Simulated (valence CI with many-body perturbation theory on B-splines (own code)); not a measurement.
Results of a calculation; reference values are marked as such.
# Hyperfine factors and g values of Th59+

Method: relativistic CI+MBPT: three valence electrons over a frozen Dirac-Fock core [Ar] 3d10, a basis of 11 s, 11 p, 10 d, 8 f, 5 g, 2 h functions for each j, with the one-electron correlation potential Σ1, the two-electron term Σ2, the three-electron term Σ3, Breit, model QED; selected CI, second order for the rest, scaled by the run's own slope (own B-spline code, finite nucleus).

The last digits are not significant, and no measured levels were compared; by estimate large intervals hold to a few tenths of a per cent, small ones and those within an open d or f shell to about a per cent.

A/g_I is the dipole constant over the nuclear g factor μ/I (μ in nuclear magnetons, uniformly magnetised nucleus), B/Q the quadrupole constant per barn. Both hold the static response of the core; the bare values leave it out. Large factors of s and p1/2 electrons are usually good to 5 to 10 %; those of open d and f shells near neutrality can be off by tens of per cent, and small factors of p3/2, d and f electrons come from cancelling terms and can be off by a factor of two or in sign, in half-filled shells by more. B is blank for J = 1/2, where it vanishes, and for nearly pure S terms. Energies count from the lowest level.

Levels are named by their leading jj configuration (3d3/2^4 stands for four electrons in 3d with j = 3/2), which in mixed levels can hold well under half, so a name can repeat and another be missing. Letters in brackets count levels of one name in rising energy.

| Level | E (eV) | g | A/g_I (MHz) | A/g_I bare | B/Q (MHz/b) | B/Q bare |
| --- | --- | --- | --- | --- | --- | --- |
| (4s^2 4p1/2) J=1/2 | 0.00 | 0.654 | 1660000 | 1620000 |  |  |
| (4s 4p1/2^2) J=1/2 | 141.31 | 2.087 | 4750000 | 4620000 |  |  |
| (4s^2 4p3/2) J=3/2 | 280.47 | 1.326 | 131000 | 127000 | 278000 | 271000 |
| (4s 4p1/2 4p3/2) J=3/2 [a] | 402.99 | 1.634 | 1020000 | 993000 | 226000 | 220000 |
| (4s 4p1/2 4p3/2) J=5/2 | 414.60 | 1.338 | 1360000 | 1320000 | 232000 | 226000 |
| (4s 4p1/2 4p3/2) J=3/2 [b] | 430.10 | 1.002 | 73500 | 71100 | 147000 | 144000 |
| (4s 4p1/2 4p3/2) J=1/2 | 432.53 | 1.279 | -1890000 | -1840000 |  |  |
| (4s^2 4d3/2) J=3/2 | 501.06 | 0.804 | 50300 | 50900 | 49100 | 48800 |
| (4s^2 4d5/2) J=5/2 | 556.69 | 1.198 | 42600 | 42700 | 49500 | 48900 |
| (4p1/2^2 4p3/2) J=3/2 | 570.56 | 1.315 | 136000 | 132000 | 262000 | 255000 |
| (4s 4p1/2 4d3/2) J=3/2 [a] | 612.65 | 0.508 | -414000 | -401000 | 52500 | 51800 |
| (4s 4p1/2 4d3/2) J=5/2 | 623.48 | 1.023 | 1300000 | 1270000 | 27300 | 27500 |
| (4s 4p1/2 4d3/2) J=1/2 | 640.66 | 0.413 | -2020000 | -1970000 |  |  |
| (4s 4p1/2 4d3/2) J=3/2 [b] | 643.57 | 1.262 | 1290000 | 1260000 | 34600 | 34000 |
| (4s 4p1/2 4d5/2) J=5/2 [a] | 681.24 | 1.361 | 452000 | 442000 | 50800 | 50100 |
| (4s 4p1/2 4d5/2) J=7/2 | 689.75 | 1.237 | 926000 | 902000 | 18200 | 18400 |
| (4s 4p3/2^2) J=5/2 | 690.44 | 1.440 | 1060000 | 1030000 | 52800 | 51400 |
| (4s 4p1/2 4d5/2) J=5/2 [b] | 697.64 | 1.033 | -14200 | -12000 | 57400 | 56500 |
| (4s 4p1/2 4d5/2) J=3/2 | 699.87 | 1.110 | -1160000 | -1130000 | 23300 | 23200 |
| (4s 4p3/2^2) J=1/2 | 712.56 | 1.942 | 4790000 | 4660000 |  |  |
| (4s 4p3/2^2) J=3/2 | 716.80 | 1.195 | -794000 | -773000 | -38800 | -37900 |
| (4p1/2^2 4d3/2) J=3/2 | 775.72 | 0.780 | 66100 | 64700 | 50500 | 50100 |
| (4s^2 4f5/2) J=5/2 | 782.56 | 0.851 | 6460 | 7920 | 18700 | 17100 |
| (4s^2 4f7/2) J=7/2 | 800.78 | 1.138 | 18200 | 18900 | 17700 | 15300 |
| (4p1/2^2 4d5/2) J=5/2 | 842.10 | 1.190 | 4750 | 7470 | 42300 | 41800 |
| (4p1/2 4p3/2^2) J=3/2 | 846.01 | 1.441 | -166000 | -161000 | 16400 | 16000 |
| (4p1/2 4p3/2^2) J=5/2 | 847.67 | 1.180 | 453000 | 440000 | 15100 | 14800 |
| (4p1/2 4p3/2^2) J=1/2 | 858.02 | 0.657 | 1660000 | 1610000 |  |  |
| (4s 4p3/2 4d3/2) J=3/2 [a] | 904.33 | 1.291 | 566000 | 551000 | -4530 | -4940 |
| (4s 4p3/2 4d3/2) J=1/2 [a] | 904.52 | 2.250 | 2320000 | 2260000 |  |  |
| (4s 4p3/2 4d3/2) J=5/2 [a] | 904.80 | 1.237 | 695000 | 676000 | 101000 | 98000 |
| (4s 4p1/2 4f5/2) J=5/2 [a] | 906.44 | 0.711 | -275000 | -266000 | 14200 | 12600 |
| (4s 4p3/2 4d3/2) J=7/2 | 910.05 | 1.231 | 753000 | 733000 | 297000 | 290000 |
| (4s 4p1/2 4f5/2) J=7/2 | 915.09 | 0.999 | 889000 | 866000 | -11400 | -12200 |
| (4s 4p1/2 4f5/2) J=5/2 [b] | 921.06 | 1.057 | 622000 | 606000 | 37500 | 35700 |
| (4s 4p1/2 4f5/2) J=3/2 | 921.85 | 0.642 | -1250000 | -1220000 | -2610 | -3200 |
| (4s 4p3/2 4d3/2) J=3/2 [b] | 925.54 | 0.979 | 199000 | 195000 | -150000 | -146000 |
| (4s 4p1/2 4f7/2) J=7/2 [a] | 926.37 | 1.218 | 219000 | 215000 | 10600 | 8330 |
| (4s 4p3/2 4d3/2) J=5/2 [b] | 933.69 | 0.951 | -266000 | -258000 | 182000 | 179000 |
| (4s 4p3/2 4d3/2) J=1/2 [b] | 934.10 | 0.583 | 868000 | 847000 |  |  |

(1) Take the isotope of mass number 229, with I = 5/2, μ = 0.46 μN and Q = 3.11 b. What is the hyperfine structure of (4s^2 4p1/2) J=1/2?

Results:

(1) From the table A = 306000 MHz. Shifts from the centre of gravity in MHz: F = 2: -536000, F = 3: 382000.

Time and hardware: the run behind this needed 1.9 min of wall time on one thread of AMD EPYC 7R43 (Zen 3). The host was shared with other jobs, which can slow a run.
